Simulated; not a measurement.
Reactions of C2H9BSn (`CC[BH][SnH3]`).

Gas-phase electronic energies from the program, PBE0-D4/def2-TZVP geometries. CCSD(T)/CBS adds triple-zeta CCSD(T) − MP2 to the extrapolated MP2 energy (def2 sets, frozen cores). This one scheme is used for every species, atoms too. No spin–orbit coupling; open shells (•) take unrestricted orbitals. Spin–orbit coupling would lower the free atoms: a little for B, C; strongly for Sn. Elements past krypton have def2 core potentials. For Se, Sn outer-core shells are correlated without core-valence functions, so the limit isn't a true one: a few kJ/mol of doubt a bond, and 10 to 20 or more in all where bonds break to atoms. Scalar relativity is left out up to krypton. Each species was taken in one conformer, which may not be the lowest.

```tsv
reaction	CCSD(T)/CBS(def2) (eV)
`CC[BH][SnH3]` → `[BH]CC`• + `[SnH3]`•	3.35
`CC[BH][SnH3]` + `N[SiH]([SiH3])O[SiH3]` → `CCBO[SiH3]` + `N[SiH]([SiH3])[SnH3]`	?
`CC[BH][SnH3]` + H₂S → `CCBS` + `[SnH4]`	?
`CC[BH][SnH3]` → `B[CH2][SnH2][CH3]`	-0.65
`CC[BH][SnH3]` + `F[SiH3]` → `F[SiH2][BH][SnH3]` + ethane	0.15
`CC[BH][SnH3]` + H₂Se → `CCB[SeH]` + `[SnH4]`	-0.99
`CC[BH][SnH3]` → B• + 2 C• + 9 H• + Sn•	44.62
`CC[BH][SnH3]` + `[SiH3]S` → `CCBS[SiH3]` + `[SnH4]`	-0.99
`CC[BH][SnH3]` + NH₃ → `N[BH][SnH3]` + ethane	-1.52
`CC[BH][SnH3]` + `C=C(F)NC` → `CBCC` + `C=C(F)[NH][SnH3]`	?
```

Question: Fill in the missing values. (Estimate.)

Answer: the program gave: `CC[BH][SnH3]` + `N[SiH]([SiH3])O[SiH3]` → `CCBO[SiH3]` + `N[SiH]([SiH3])[SnH3]`: -0.52 eV; `CC[BH][SnH3]` + H₂S → `CCBS` + `[SnH4]`: -1.03 eV; `CC[BH][SnH3]` + `C=C(F)NC` → `CBCC` + `C=C(F)[NH][SnH3]`: -0.98 eV.

Largest T1 diagnostic: 0.015, for `[SnH3]`•.

Wall-clock times of runs on species here (3 to 14 atoms): PBE0-D4/def2-TZVP relaxation (22 runs), 0.6 s to 2.1 min each on 2 to 4 threads, plus one NVIDIA H100 GPU for one of the runs; PBE0-D4/def2-TZVP vibrational analysis (17 runs), 2.9 s to 4.3 min each on 2 to 4 threads. They ran on various AMD EPYC, Arm Neoverse and Intel Xeon processors (where recorded). Some hosts and some GPUs were shared, so the times are rough. The program was a development build.
